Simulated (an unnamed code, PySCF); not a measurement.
C4H3NO, SMILES N#CC1=CCO1.

Coordinates come from a B3LYP-D3(BJ)/def2-SVP optimisation. This is a generated structure with no PubChem entry under its InChIKey; it may be hypothetical.

Vertical ionisation energy (IE) and electron affinity (EA) in eV. Rows of orbital energies are one-electron estimates. Where ΔSCF, EOM or ADC give a negative EA the extra electron is unbound and the value depends on the basis.

```
level                                                                  IE     EA
-------------------------------------------------------------------  ----  -----
−ε(HOMO), −ε(LUMO), M06-2X/def2-TZVP (PySCF)                         8.77   0.74
−ε(HOMO), −ε(LUMO), PBE/def2-TZVP (PySCF)                            6.28   2.53
ΔSCF, PBE0/def2-SVPD (unnamed code), final states of multiplicity 2 and 2  9.73  -0.30
ΔSCF, PBE/def2-SVPD (unnamed code), final states of multiplicity 2 and 2   9.61  -0.35
```

**Question.** What vertical singlet–triplet gap does ΔSCF give with PBE0/def2-SVPD (unnamed code) and with PBE/def2-SVPD (unnamed code)? (Estimate from the structure and the level; the computed values follow.)

**Answer.** 3.11 and 3.20 eV (triplet above singlet where positive).
